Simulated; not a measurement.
Someone proposes this structure and relaxes it. PH4, start shape: square pyramidal with the centre at the apex.

```xyz
5

P      0.0000     0.0000     0.4740
H      1.2706     0.0000    -0.1185
H      0.0000     1.2706    -0.1185
H     -1.2706     0.0000    -0.1185
H      0.0000    -1.2706    -0.1185
```
Charge 0, spin multiplicity 2.

Describe the outcome of relaxing it with Hartree-Fock/6-31G, unrestricted as run.

After 5 energy evaluations the energy has fallen by 12.2 kcal/mol and the intended bonds are there, in a shape that is square pyramidal with the centre at the apex. The end point (C4v): saddle of order 3, 1411i, 569i, 569i cm⁻¹. The lowest imaginary mode moves mainly H2, H3, H4, H5. The symmetry of the start probably held the run here.
Followed downhill from there, the structure relaxes by a further 32.0 kcal/mol and now the bonds are those of the previous point, in a shape that is four-coordinate with largest angles of 171° and 99° (now against before: H–P 1.42/1.61 against 1.53 Å; sorted bond angles differing by up to 44°). The end point (C2v): first-order saddle, 930i cm⁻¹. The lowest imaginary mode moves mainly H2, H4.
Displaced along the imaginary mode, the structure relaxes by a further 14.4 kcal/mol and now it ends as separated H3P + H (closest contact H2···H3 3.9 Å), SMILES P.[H]. No longer counted as bonds: P1–H2 (1.61 → 4.22 Å). The end point (Cs): shallow minimum of a very loose contact (lowest mode 23 cm⁻¹).

Final geometry:
```xyz
5

P     -0.6348     0.0000     0.4554
H      3.5856     0.0000     0.3103
H     -0.1530     1.0654    -0.3612
H     -1.9708     0.0000    -0.0433
H     -0.1530    -1.0654    -0.3612
```

At the end point <S²> = 0.75. At the first point: <S²> is 0.86 against 0.75 for a pure state. At the end point: Which piece holds the spin is not read from the run. At the end point: Distances between the pieces and their soft modes are only loosely converged. Bonds are judged by distance (1.2 times the sum of covalent radii, 1.32 for bridging hydrogen, 1.5 where pieces are held stiffly; atoms across a flat four-ring of two O, N, S or halogen bridges, and doubly bridged s-block atoms, are not joined).
